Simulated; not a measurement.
Consider the redistribution: `[BH2][Ga]([BH2])[F]` + `B/C=C/O` → `[BH2][Ga]([OH])[F]` + `B/C=C/B`.

Gas-phase electronic energies from the program, PBE0-D4/def2-TZVP geometries. CCSD(T)/CBS is the MP2 limit (def2-TZVPP, def2-QZVPP) plus CCSD(T) − MP2 in def2-TZVPP, frozen cores. This one scheme is used for every species. Double bonds are as drawn, so ΔE can hold a change between cis and trans. DFT in def2-TZVPP. For Ga outer-core shells are correlated without core-valence functions, which leaves a few kJ/mol of doubt a bond. Scalar relativity is left out up to krypton. One conformer a species, not always the lowest.

CCSD(T)/CBS gives -31.5 kcal/mol.

**Question.** Another level gave -33.6 kcal/mol. Which?
A. HF/def2-TZVPP
B. r2SCAN-D4/def2-TZVPP
C. SCS-MP2/def2-TZVPP
D. ωB97M-V/def2-TZVPP

**Answer.** C. SCS-MP2/def2-TZVPP -33.6, HF/def2-TZVPP -32.2, ωB97M-V -28.7, r2SCAN-D4 -27.0 kcal/mol.

Largest T1 diagnostic among the species: 0.014.

From PBE to PBE0 (25 % exact exchange), in def2-TZVPP and without D4, ΔE moves by −1.6 kcal/mol.

CCSD(T)/CBS has its own doubt, a few kJ/mol and more with outer-core shells, so smaller differences from it don't rank the levels.

Wall times of runs on species here (7 to 10 atoms): PBE0-D4/def2-TZVPP single point (4 runs), 1.8 to 4 s each; PBE0-D4/def2-TZVP vibrational analysis (3 runs), 99 s to 2.8 min each. They ran on 2 threads of various AMD EPYC, Arm Neoverse and Intel Xeon processors. The hosts were shared, so the times are rough. The program was a development build.
